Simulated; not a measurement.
## Nudged elastic band run: BF₂H₃O

input.yaml

```yaml
crystal:
  periodic: [false, false, false]
  atoms:
    - { symbol: B, position_ang: [0.020869, 0.131779, 0.140176] }
    - { symbol: H, position_ang: [0.455103, 0.779603, 1.042483] }
    - { symbol: F, position_ang: [0.819524, -0.145969, -0.916925] }
    - { symbol: F, position_ang: [-1.306155, 0.183914, -0.12538] }
    - { symbol: O, position_ang: [0.051608, -1.615688, 0.929422] }
    - { symbol: H, position_ang: [0.480272, -2.14529, 0.233255] }
    - { symbol: H, position_ang: [-0.886822, -1.875849, 0.916168] }
basis:
  gaussian: { orbitals: "6-31G*" }
hamiltonian:
  xc: b3lyp
  dispersion: d4
neb:
  order_check: false
  images: 5
  f_tol: 0.05
  max_iterations: 60
  final_atoms:
    - { symbol: B, position_ang: [-0.03348213, -0.52413233, -0.84227672] }
    - { symbol: H, position_ang: [-0.00144246, -0.12683948, 2.97158817] }
    - { symbol: F, position_ang: [0.91674625, 0.2167482, -1.38802545] }
    - { symbol: F, position_ang: [-1.30617396, -0.21632228, -1.0924541] }
    - { symbol: O, position_ang: [0.30706085, -1.56855629, -0.05174164] }
    - { symbol: H, position_ang: [-0.46801048, -2.03599472, 0.29135396] }
    - { symbol: H, position_ang: [0.21970093, -0.4324031, 2.33075479] }
  initial_path:
    images:
      - { positions_ang: [[0.020869, 0.131779, 0.140176], [0.455103, 0.779603, 1.042483], [0.819524, -0.145969, -0.916925], [-1.306155, 0.183914, -0.12538], [0.051608, -1.615688, 0.929422], [0.480272, -2.14529, 0.233255], [-0.886822, -1.875849, 0.916168]] }
      - { positions_ang: [[-0.0163789, 0.08256354, 0.08234563], [0.31395111, 0.54175594, 1.19486047], [0.87656186, -0.07873063, -0.87349266], [-1.29657195, 0.07004071, -0.28156756], [0.09470349, -1.60789813, 0.80991637], [0.20240202, -2.18263992, 0.16553853], [-0.54026862, -1.51259152, 1.12159822]] }
      - { positions_ang: [[-0.0536268, 0.03334809, 0.02451526], [0.17279921, 0.30390887, 1.34723794], [0.93359973, -0.01149226, -0.83006033], [-1.2869889, -0.04383257, -0.43775512], [0.13779897, -1.60010825, 0.69041074], [-0.07546797, -2.21998984, 0.09782205], [-0.19371525, -1.14933403, 1.32702845]] }
      - { positions_ang: [[-0.0908747, -0.01586737, -0.03331511], [0.03164732, 0.06606181, 1.4996154], [0.99063759, 0.05574611, -0.78662799], [-1.27740585, -0.15770586, -0.59394267], [0.18089446, -1.59231838, 0.57090512], [-0.35333795, -2.25733977, 0.03010558], [0.15283813, -0.78607655, 1.53245867]] }
      - { positions_ang: [[-0.07174384, -0.18528902, -0.30296898], [0.02061739, 0.00176138, 1.99027299], [0.96600715, 0.10941347, -0.98709381], [-1.28699522, -0.17724467, -0.76011315], [0.22294992, -1.58439768, 0.3633562], [-0.39156213, -2.18355808, 0.11718837], [0.17512573, -0.6681854, 1.79855738]] }
      - { positions_ang: [[-0.05261299, -0.35471068, -0.57262285], [0.00958746, -0.06253905, 2.48093058], [0.9413767, 0.16308083, -1.18755963], [-1.29658459, -0.19678347, -0.92628363], [0.26500539, -1.57647699, 0.15580728], [-0.4297863, -2.1097764, 0.20427117], [0.19741333, -0.55029425, 2.06465608]] }
      - { positions_ang: [[-0.03348213, -0.52413233, -0.84227672], [-0.00144246, -0.12683948, 2.97158817], [0.91674625, 0.2167482, -1.38802545], [-1.30617396, -0.21632228, -1.0924541], [0.30706085, -1.56855629, -0.05174164], [-0.46801048, -2.03599472, 0.29135396], [0.21970093, -0.4324031, 2.33075479]] }
```

Launched with:

```bash
$ dft run input.yaml --threads 1 --pin off --max-ram 2048MiB --backend cpu --events-out ev --progress --plain --runs-dir out
```

Output, in part (warnings, iteration lines, the closing report on the highest movable image, with atoms numbered from 0):

```
NEB end point (image 0): max|allowed force component| = 2.632e-2 eV/Å (the criterion of neb.relax_end_points is 1.000e-2)
NEB end point (image 6): max|allowed force component| = 1.927e-2 eV/Å (the criterion of neb.relax_end_points is 1.000e-2)
NEB iter   1: max|band force component| = 3.045e1 eV/Å  barrier→ = 3.8852 eV  barrier← = 4.8315 eV  Δτ_max = 0.1993 Å  (165 SCF iters)
NEB iter   2: max|band force component| = 4.225e0 eV/Å  barrier→ = 1.6083 eV  barrier← = 2.5546 eV  Δτ_max = 0.2000 Å  (140 SCF iters)
NEB iter   3: max|band force component| = 4.980e0 eV/Å  barrier→ = 1.3636 eV  barrier← = 2.3099 eV  Δτ_max = 0.0995 Å  (142 SCF iters)
NEB iter   4: max|band force component| = 1.397e0 eV/Å  barrier→ = 1.1232 eV  barrier← = 2.0696 eV  Δτ_max = 0.1361 Å  (129 SCF iters)
NEB iter   5: max|band force component| = 5.247e-1 eV/Å  barrier→ = 1.1671 eV  barrier← = 2.1135 eV  Δτ_max = 0.0882 Å  (124 SCF iters)
NEB iter   6: max|band force component| = 5.044e-1 eV/Å  barrier→ = 1.0535 eV  barrier← = 1.9998 eV  Δτ_max = 0.0492 Å  (124 SCF iters)
NEB iter   7: max|band force component| = 1.944e0 eV/Å  barrier→ = 1.0648 eV  barrier← = 2.0111 eV  CI = image 3  Δτ_max = 0.1996 Å  (123 SCF iters)
NEB iter   8: max|band force component| = 8.964e-1 eV/Å  barrier→ = 1.3061 eV  barrier← = 2.2525 eV  CI = image 3  Δτ_max = 0.0779 Å  (128 SCF iters)
NEB iter   9: max|band force component| = 3.872e-1 eV/Å  barrier→ = 1.2922 eV  barrier← = 2.2385 eV  CI = image 3  Δτ_max = 0.0263 Å  (127 SCF iters)
NEB iter  10: max|band force component| = 1.856e-1 eV/Å  barrier→ = 1.2817 eV  barrier← = 2.2280 eV  CI = image 3  Δτ_max = 0.0258 Å  (124 SCF iters)
NEB iter  11: max|band force component| = 9.426e-2 eV/Å  barrier→ = 1.2763 eV  barrier← = 2.2226 eV  CI = image 3  Δτ_max = 0.0320 Å  (123 SCF iters)
NEB iter  12: max|band force component| = 6.956e-2 eV/Å  barrier→ = 1.2757 eV  barrier← = 2.2220 eV  CI = image 3  Δτ_max = 0.0059 Å  (123 SCF iters)
NEB iter  13: max|band force component| = 4.459e-2 eV/Å  barrier→ = 1.2755 eV  barrier← = 2.2219 eV  CI = image 3  Δτ_max = 0.0000 Å  (222 SCF iters)
Total energy: -8207.69916317 eV, -301.6273808682 hartree
Atom 0 at    -0.007441    -0.247736    -0.000494 Å, force    -0.029055    -0.013769     0.017687 eV/Å
Atom 1 at    -0.018712     0.176066     1.315343 Å, force     0.002325    -0.004133    -0.001016 eV/Å
Atom 2 at     1.017318     0.328493    -0.636555 Å, force     0.004965     0.002573    -0.004726 eV/Å
Atom 3 at    -1.252255    -0.123388    -0.507291 Å, force     0.016692     0.009556    -0.008145 eV/Å
Atom 4 at     0.293153    -1.715716     0.422821 Å, force    -0.016193     0.007434    -0.009550 eV/Å
Atom 5 at    -0.519162    -2.241593     0.304625 Å, force     0.012671    -0.009874     0.005256 eV/Å
Atom 6 at     0.121498    -0.863626     1.320750 Å, force     0.008597     0.008213     0.000495 eV/Å
Dipole moment:    -0.244261    -0.381430     0.351225 e Å
```

The run converged. Neighbouring images differ by up to 2.0 eV, so the band resolves the path poorly. A vibrational analysis at the climbing image gives one clearly imaginary mode, 1511i cm⁻¹: a first-order saddle point. The orbitals stay closed-shell, which can raise the energy where a bond breaks towards radicals; this wasn't checked here.

Final band (atoms are numbered from 1 in the order of the input):

```csv
image,path coordinate (Å),energy (kcal/mol),B1–H2 (Å),O5–H7 (Å),B1–O5 (Å)
0,0.00,0.0,1.19,0.97,1.92
1,0.97,0.9,1.20,0.97,1.92
2,1.95,1.6,1.20,0.97,1.87
3,2.92,29.4,1.38,1.25,1.56
4,3.88,-16.6,2.27,2.16,1.36
5,4.84,-21.6,3.18,2.70,1.35
6,5.79,-21.8,3.83,2.64,1.35
```

Time of the run: 88 s on 1 thread of Intel(R) Xeon(R) Platinum 8488C (Sapphire Rapids), with other jobs on the host, peak memory 0.13 GiB.
